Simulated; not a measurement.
The numbers below are computed, except where a source is named.
Task: Neutral plutonium, configuration [Rn] 5f6 7s2 (the NIST ground configuration). Level of theory: Dirac Kohn-Sham, Slater X-alpha with alpha = 0.818, spin-unpolarised, spherical densities, finite nucleus; open shells are shared between the two j in proportion to 2j + 1; Fermi nuclear charge, rms radius 5.8948 fm (a radial shooting solver on a logarithmic mesh with Libxc functionals). Some entries of the table are withheld. Estimate them.

orbital,occ.,eigenvalue (eV),<r> (bohr),r(max) (bohr)
1s1/2,2,-122030.3,0.01323,0.007817
2s1/2,2,-23016.46,0.05466,0.04697
2p1/2,2,(1),0.04407,0.03326
2p3/2,4,(2),0.05457,0.04246
3s1/2,2,-5860.210,0.1423,0.1326
3p1/2,2,-5504.785,0.1334,0.1224
3p3/2,4,-4512.485,0.1522,0.1407
3d3/2,4,(3),0.1310,0.1079
3d5/2,6,(4),0.1366,0.1127
4s1/2,2,-1514.792,0.3085,0.2946
4p1/2,2,-1351.550,0.3061,0.2900
4p3/2,4,-1089.178,0.3430,0.3251
4d3/2,4,-826.2691,0.3385,0.3122
4d5/2,6,-778.1566,0.3494,0.3222
4f5/2,6,-431.3935,0.3359,0.2720
4f7/2,8,-418.5456,0.3413,0.2764
5s1/2,2,-339.3108,0.6374,0.6073
5p1/2,2,-274.2455,0.6604,0.6227
5p3/2,4,-209.9627,0.7399,0.6949
5d3/2,4,-113.7924,0.8223,0.7459
5d5/2,6,-104.1854,0.8504,0.7694
6s1/2,2,-49.7452,1.410,1.288
6p1/2,2,-30.8191,1.579,1.402
6p3/2,4,-20.6483,1.838,1.607
7s1/2,2,-3.8694,4.037,3.414
5f5/2,2.57143,-3.6330,1.353,0.9692
5f7/2,3.42857,-2.5470,1.412,0.9893

Result: 
(1) 2p1/2 eigenvalue (eV): -22256.51
(2) 2p3/2 eigenvalue (eV): -17979.81
(3) 3d3/2 eigenvalue (eV): -3938.936
(4) 3d5/2 eigenvalue (eV): -3739.440

Time and hardware: the run behind this took 0.26 s on one thread (processor not recorded).
